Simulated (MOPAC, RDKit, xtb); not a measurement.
Noncovalent pair: H2O (SMILES O) (first 3 atoms) with C3H6O (SMILES CC(C)=O); geometry from B3LYP-D3(BJ)/def2-TZVP, rigid monomers moved along the line of their centres of mass till H2···O7 is 1.72 Å.
(charge 0, multiplicity 1):
```xyz
13

O     -0.71713     0.58541     0.45083
H     -0.62532    -0.06652     1.16800
H     -0.58809     0.09518    -0.36622
C      0.27082     1.30756     3.36225
C      0.10995    -0.18174     3.53061
C      0.46748    -0.75874     4.87744
O     -0.29384    -0.89479     2.63336
H      1.21579     1.64464     3.79289
H      0.20317     1.59088     2.31445
H     -0.52718     1.80842     3.91876
H      0.16377    -1.80113     4.93559
H      1.54897    -0.68709     5.02315
H      0.00148    -0.18244     5.67962
```

Monomers are frozen at their geometry in the pair; levels with a basis set take the counterpoise correction. RDKit's UFF carries no charges.

The state that PM3 reach isn't checked.

The values were computed with MOPAC for PM3 (differences of heats of formation); RDKit for the force fields; xtb for the GFN methods. Values without a source in brackets are computed.

Problem. One of these levels gives -3.67 kcal/mol for the interaction energy. Which one is it?
A) PM3
B) MMFF94
C) UFF
D) GFN2-xTB

Solution. B, MMFF94. The others give 84.78 (UFF), -1.95 (PM3), -5.64 (GFN2-xTB)
